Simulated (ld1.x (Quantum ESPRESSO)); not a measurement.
**Building the ultrasoft potential for polonium (Po) (PBE, fully relativistic).**

Input for ld1.x (Quantum ESPRESSO) 7.5:

```
&input
   title='Po', zed=84., rel=2, dft='PBE', iswitch=3,
   config='[Xe] 4f14 5d10 6s2 6p4', rel_dist='average',
   nld=5, rlderiv=2.45, eminld=-4.0, emaxld=5.0, deld=0.02
 /
 &inputp
   pseudotype=3, tm=.true., lloc=-1, rcloc=2.05,
   nlcc=.true., rcore=1.35,
   which_augfun='PSQ', rmatch_augfun_nc=.true.,
   file_pseudopw='Po.UPF', file_wfcaegen='ae.wfc', file_wfcncgen='nc.wfc', file_beta='beta', file_chi='chi', file_wfcusgen='us.wfc'
 /
6
6S  1  0   2.00   0.00  1.50  1.80  0.0
6S  1  0   0.00   3.80  1.50  1.80  0.0
6P  2  1   4.00   0.00  1.85  2.25  0.0
6P  2  1   0.00   1.55  1.85  2.25  0.0
5D  3  2  10.00   0.00  1.40  1.50  0.0
5D  3  2   0.00  -0.75  1.40  1.50  0.0
 &test
   configts(1)='5d10 6s2 6p4'
 /
```

Command:

```bash
ld1.x < Po.in > Po.out
```

The program printed (shortened: banner, matrices, multipoles, cross overlaps and the repeated all-electron block are left out):

```
Program LD1 v.7.5
     --------------------------- All-electron run ----------------------------

     Po
     dirac relativistic calculation

     atomic number is 84.00
     dft =PBE   lsd =0 sic =0 latt =0  beta=0.20 tr2=1.0E-14
     Exchange-correlation= PBE
                           (   1   4   3   4   0   0   0)
     mesh =1283 r(mesh) =  98.90732 a.u. xmin = -7.00 dx = 0.01250
     1 Ry =  13.60569312 eV, c = 137.03599908

     n l j   nl                  e(Ry)          e(Ha)          e(eV)
     Spin orbit split results
     1 0 0.5 1S 1( 2.00)     -6843.7770     -3421.8885    -93114.3299
     2 0 0.5 2S 1( 2.00)     -1233.9838      -616.9919    -16789.2053
     2 1 0.5 2P 1( 2.00)     -1185.9172      -592.9586    -16135.2252
     2 1 1.5 2P 1( 4.00)     -1005.3284      -502.6642    -13678.1898
     3 0 0.5 3S 1( 2.00)      -299.4298      -149.7149     -4073.9501
     3 1 0.5 3P 1( 2.00)      -277.7355      -138.8678     -3778.7842
     3 1 1.5 3P 1( 4.00)      -237.1605      -118.5802     -3226.7324
     4 0 0.5 4S 1( 2.00)       -69.6251       -34.8125      -947.2972
     4 1 0.5 4P 1( 2.00)       -60.1561       -30.0781      -818.4660
     4 1 1.5 4P 1( 4.00)       -50.0903       -25.0451      -681.5132
     3 2 1.5 3D 1( 4.00)      -201.8307      -100.9154     -2746.0472
     3 2 2.5 3D 1( 6.00)      -193.2659       -96.6329     -2629.5163
     5 0 0.5 5S 1( 2.00)       -12.5842        -6.2921      -171.2165
     5 1 0.5 5P 1( 2.00)        -9.2546        -4.6273      -125.9153
     5 1 1.5 5P 1( 4.00)        -7.2606        -3.6303       -98.7853
     4 2 1.5 4D 1( 4.00)       -34.7461       -17.3731      -472.7454
     4 2 2.5 4D 1( 6.00)       -32.8686       -16.4343      -447.2003
     4 3 2.5 4F 1( 6.00)       -12.9147        -6.4574      -175.7140
     4 3 3.5 4F 1( 8.00)       -12.4755        -6.2377      -169.7372
     5 2 1.5 5D 1( 4.00)        -2.5790        -1.2895       -35.0888
     5 2 2.5 5D 1( 6.00)        -2.3262        -1.1631       -31.6499
     6 0 0.5 6S 1( 2.00)        -1.2350        -0.6175       -16.8036
     6 1 0.5 6P 1( 1.33)        -0.5443        -0.2721        -7.4054
     6 1 1.5 6P 1( 2.67)        -0.3665        -0.1832        -4.9860
     Averaged results
     1 0     1S 1( 2.00)     -6843.7770     -3421.8885    -93114.3299
     2 0     2S 1( 2.00)     -1233.9838      -616.9919    -16789.2053
     2 1     2P 1( 6.00)     -1065.5247      -532.7623    -14497.2016
     3 0     3S 1( 2.00)      -299.4298      -149.7149     -4073.9501
     3 1     3P 1( 6.00)      -250.6855      -125.3427     -3410.7497
     4 0     4S 1( 2.00)       -69.6251       -34.8125      -947.2972
     4 1     4P 1( 6.00)       -53.4456       -26.7228      -727.1641
     3 2     3D 1(10.00)      -196.6918       -98.3459     -2676.1287
     5 0     5S 1( 2.00)       -12.5842        -6.2921      -171.2165
     5 1     5P 1( 6.00)        -7.9253        -3.9626      -107.8286
     4 2     4D 1(10.00)       -33.6196       -16.8098      -457.4183
     4 3     4F 1(14.00)       -12.6637        -6.3319      -172.2987
     5 2     5D 1(10.00)        -2.4273        -1.2137       -33.0255
     6 0     6S 1( 2.00)        -1.2350        -0.6175       -16.8036
     6 1     6P 1( 4.00)        -0.4257        -0.2129        -5.7925

     final scf error:  3.0E-15 reached in  28 iterations

     Etot =  -44495.514322 Ry,  -22247.757161 Ha, -605392.313209 eV

     Ekin =   52302.048503 Ry,   26151.024251 Ha,  711605.621633 eV
     Encl = -113037.206561 Ry,  -56518.603281 Ha,-1537949.543954 eV
     Eh   =   17053.879828 Ry,    8526.939914 Ha,  232029.855494 eV
     Exc  =    -814.236091 Ry,    -407.118045 Ha,  -11078.246382 eV

     normalization and overlap integrals

     s(1S/1S) =  1.000000  <r> =   0.0155  <r2> =    0.0003  r(max) =   0.0095
     s(2S/2S) =  1.000000  <r> =   0.0646  <r2> =    0.0050  r(max) =   0.0554
     s(2P/2P) =  1.000000  <r> =   0.0529  <r2> =    0.0035  r(max) =   0.0410
     s(2P/2P) =  1.000000  <r> =   0.0621  <r2> =    0.0047  r(max) =   0.0483
     s(3S/3S) =  1.000000  <r> =   0.1681  <r2> =    0.0325  r(max) =   0.1563
     s(3P/3P) =  1.000000  <r> =   0.1587  <r2> =    0.0294  r(max) =   0.1450
     s(3P/3P) =  1.000000  <r> =   0.1754  <r2> =    0.0357  r(max) =   0.1603
     s(4S/4S) =  1.000000  <r> =   0.3698  <r2> =    0.1545  r(max) =   0.3479
     s(4P/4P) =  1.000000  <r> =   0.3704  <r2> =    0.1562  r(max) =   0.3479
     s(4P/4P) =  1.000000  <r> =   0.4052  <r2> =    0.1866  r(max) =   0.3797
     s(3D/3D) =  1.000000  <r> =   0.1521  <r2> =    0.0272  r(max) =   0.1248
     s(3D/3D) =  1.000000  <r> =   0.1571  <r2> =    0.0289  r(max) =   0.1296
     s(5S/5S) =  1.000000  <r> =   0.8100  <r2> =    0.7348  r(max) =   0.7552
     s(5P/5P) =  1.000000  <r> =   0.8595  <r2> =    0.8319  r(max) =   0.7840
     s(5P/5P) =  1.000000  <r> =   0.9471  <r2> =    1.0103  r(max) =   0.8665
     s(4D/4D) =  1.000000  <r> =   0.4079  <r2> =    0.1921  r(max) =   0.3703
     s(4D/4D) =  1.000000  <r> =   0.4189  <r2> =    0.2024  r(max) =   0.3797
     s(4F/4F) =  1.000000  <r> =   0.4261  <r2> =    0.2162  r(max) =   0.3309
     s(4F/4F) =  1.000000  <r> =   0.4321  <r2> =    0.2223  r(max) =   0.3351
     s(5D/5D) =  1.000000  <r> =   1.1531  <r2> =    1.5322  r(max) =   0.9818
     s(5D/5D) =  1.000000  <r> =   1.1933  <r2> =    1.6431  r(max) =   1.0067
     s(6S/6S) =  1.000000  <r> =   2.0594  <r2> =    4.7934  r(max) =   1.7890
     s(6P/6P) =  1.000000  <r> =   2.5432  <r2> =    7.4446  r(max) =   2.1047
     s(6P/6P) =  1.000000  <r> =   2.9547  <r2> =   10.1084  r(max) =   2.3850

     ------------------------ End of All-electron run ------------------------

     --------------------- Generating US pseudopotential ---------------------

      Generating local potential from pseudized AE potential:
      Matching radius rcloc =   2.0500

      Local pseudo, rcloc= 2.053 Estimated cut-off energy=     5.96 Ry

      Computing core charge for nlcc:

       r > 1.36 : true rho core
       r < 1.36 : rho core = a sin(br)/r    a=   5.27  b=   2.02

      Integrated core pseudo-charge :   4.35

     Fully relativistic calculation: |psi|^2

     Wfc 6S LC norm =  0.99986757 SC norm =  0.00012998 missing  0.00000246

     Wfc 6P LC norm =  0.99991577 SC norm =  0.00008388 missing  0.00000036

     Wfc 6P LC norm =  0.99993888 SC norm =  0.00005553 missing  0.00000559

     Wfc 5D LC norm =  0.99959847 SC norm =  0.00040149 missing  0.00000004

     Wfc 5D LC norm =  0.99962298 SC norm =  0.00037665 missing  0.00000037
      Wfc-us  6S rcutus= 1.812  Estimated cut-off energy=    13.61 Ry
      Wfc-us  6S rcutus= 1.812  Estimated cut-off energy=    22.44 Ry
      Wfc-us  6P rcutus= 2.269  Estimated cut-off energy=    14.81 Ry
      Wfc-us  6P rcutus= 2.269  Estimated cut-off energy=    14.35 Ry
      Wfc-us  6P rcutus= 2.269  Estimated cut-off energy=    20.29 Ry
      Wfc-us  6P rcutus= 2.269  Estimated cut-off energy=    17.89 Ry
      Wfc-us  5D rcutus= 1.483  Estimated cut-off energy=    53.79 Ry
      Wfc-us  5D rcutus= 1.483  Estimated cut-off energy=    53.53 Ry
      Wfc-us  5D rcutus= 1.483  Estimated cut-off energy=    66.49 Ry
      Wfc-us  5D rcutus= 1.483  Estimated cut-off energy=    62.46 Ry

     Q pseudized with Bessel functions
     Expected ecutrho=     225.6443 due to l1=  2   l2=  2

     ------------------- End of pseudopotential generation -------------------

     Computing logarithmic derivative in   2.46072
     Computing logarithmic derivative in   2.46072
     Computing the partial wave expansion
     R is outside the sphere for l=    0 j= 0.50
     R is outside the sphere for l=    0 j= 0.50
     R is outside the sphere for l=    1 j= 0.50
     R is outside the sphere for l=    1 j= 0.50
     R is outside the sphere for l=    1 j= 1.50
     R is outside the sphere for l=    1 j= 1.50
     R is outside the sphere for l=    2 j= 1.50
     R is outside the sphere for l=    2 j= 1.50
     R is outside the sphere for l=    2 j= 2.50
     R is outside the sphere for l=    2 j= 2.50

     ---------------------- Testing the pseudopotential ----------------------

     Po
     dirac relativistic calculation

     atomic number is 84.00   valence charge is 16.00
     dft =PBE   lsd =0 sic =0 latt =0  beta=0.20 tr2=1.0E-14
     mesh =1283 r(mesh) =  98.90732 xmin = -7.00 dx = 0.01250

     n l  j  nl             e AE (Ry)       e PS (Ry)    De AE-PS (Ry)
     3 2 1.5 5D   1( 4.00)       -2.57898       -2.57898       -0.00000
     3 2 2.5 5D   1( 6.00)       -2.32623       -2.32623        0.00000
     1 0 0.5 6S   1( 2.00)       -1.23504       -1.23504        0.00000
     2 1 0.5 6P   1( 1.33)       -0.54429       -0.54429       -0.00000
     2 1 1.5 6P   1( 2.67)       -0.36647       -0.36647        0.00000

     eps = 5.4E-17  iter =  4

     Etot =  -44495.514322 Ry,  -22247.757161 Ha, -605392.313209 eV
     Etotps =  -174.019908 Ry,     -87.009954 Ha,   -2367.661469 eV

     Ekin =      81.455446 Ry,      40.727723 Ha,    1108.257796 eV
     Encl =    -346.515857 Ry,    -173.257929 Ha,   -4714.588414 eV
     Ehrt =     144.152362 Ry,      72.076181 Ha,    1961.292805 eV
     Ecxc =     -26.528277 Ry,     -13.264139 Ha,    -360.935599 eV
     (Ecc =      -5.181622 Ry,      -2.590811 Ha,     -70.499553 eV)
     Epseu=     -26.583582 Ry,     -13.291791 Ha,    -361.688057 eV

     ---------------------- End of pseudopotential test ----------------------
```

Generation and configuration tests took about 2.7 s on one core of a shared server CPU.
